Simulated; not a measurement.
Reaction (ligand exchange at a B–C bond): `CBC(N)[SiH3]` + `OCO` → `CBOCO` + `NC[SiH3]`

Calculated with an electronic-structure code (gas phase, PBE0-D4/def2-TZVP geometries, no zero-point term in ΔE). CBS: MP2 limit from def2 TZ/QZ plus the TZ coupled-cluster correction, frozen cores. This one scheme is used for every species. DFT in def2-TZVPP. Each species was taken in one conformer, which may not be the lowest.

```
         level  ΔE (kJ/mol)
       ωB97M-V       -116.8
CCSD/CBS(def2)       -119.8
```

(1) What does CCSD(T)/CBS give? (Estimate.)

Largest T1 diagnostic among the species: 0.012.

Answers

(1) Computed: -117.2 kJ/mol. The listed levels differ from it by 0.4, -2.6 kJ/mol.

In def2-TZVPP, CCSD(T) changes the Hartree–Fock value by +21.1 kJ/mol (the triples alone add +2.5 kJ/mol) and MP2 changes it by +23.8 kJ/mol. The D4 term adds +8.4 kJ/mol with B3LYP and +4.6 kJ/mol with PBE0; it sums over pairs of atoms, weighted by their polarisabilities, and B3LYP, whose exchange is more repulsive, gets the larger term.

CCSD(T)/CBS has its own doubt, a few kJ/mol and more with outer-core shells, so smaller differences from it don't rank the levels.

B3LYP here is the variant with VWN-RPA as its local correlation; programs differ in this.

Wall-clock times of runs on species here (7 to 15 atoms): PBE0-D4/def2-TZVPP single point (4 runs), 1 to 3.6 s each; PBE0-D4/def2-TZVP vibrational analysis (3 runs), 81 s to 3.9 min each. They ran on 2 to 4 threads of various AMD EPYC and Arm Neoverse processors. The hosts were shared with other jobs. The program was a development build.
